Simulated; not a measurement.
`CB([SiH3])Cl` + `C[NH][AlH][OH]` → `CNB(C)[SiH3]` + `[OH][AlH][Cl]`  (redistribution)

Isolated molecules relaxed with PBE0-D4/def2-TZVP; ΔE leaves out vibrations. CCSD(T)/CBS adds triple-zeta CCSD(T) − MP2 to the extrapolated MP2 energy (def2 sets, frozen cores). This one scheme is used for every species. DFT in def2-TZVPP. One conformer a species, not always the lowest.

| level | ΔE (kJ/mol) |
| --- | --- |
| PBE0 | -130.4 |
| CAM-B3LYP | -129.6 |
| MP2/def2-SVP | -137.9 |
| CCSD/def2-SVP | -136.1 |
| CCSD/def2-TZVPP | -128.5 |
| HF/def2-QZVPP | -127.1 |
| MP2/def2-QZVPP | -128.8 |
| MP2/CBS(def2) | -128.9 |

(1) What does CCSD(T)/CBS give? (Estimate.)

Largest T1 diagnostic among the species: 0.013.

## Answers

(1) Computed: -128.8 kJ/mol. The listed levels differ from it by -1.6, -0.8, -9.1, -7.3, 0.3, 1.7, 0.0, -0.1 kJ/mol.

From BLYP to BHLYP (50 % exact exchange), in def2-TZVPP and without D4, ΔE moves by −5.8 kJ/mol. At CCSD(T), def2-SVP lies −8.0 kJ/mol from the extrapolated value and def2-TZVPP −0.0 kJ/mol. Leaving LDA and LC-ωPBE aside and taking each functional with its dispersion term where it has one, the values, not all of them listed here, spread over 5.8 kJ/mol, from PBE-QIDH to BLYP-D4. LDA lies −7.0 kJ/mol from PBE without D4.

CCSD(T)/CBS has its own doubt, a few kJ/mol and more with outer-core shells, so smaller differences from it don't rank the levels.

Wall times of runs on species here (5 to 15 atoms): BLYP-D4/def2-TZVPP single point (4 runs), 0.55 to 2.9 s each; CCSD(T)/def2-SVP single point (4 runs), 0.35 to 9.5 s each; MP2/def2-QZVPP single point (3 runs), 22 to 53 s each; PBE0-D4/def2-TZVP vibrational analysis (4 runs), 18 s to 7.9 min each. They ran on 2 to 4 threads of Arm Neoverse V2 (where recorded). Some hosts were shared, and the program was a development build.
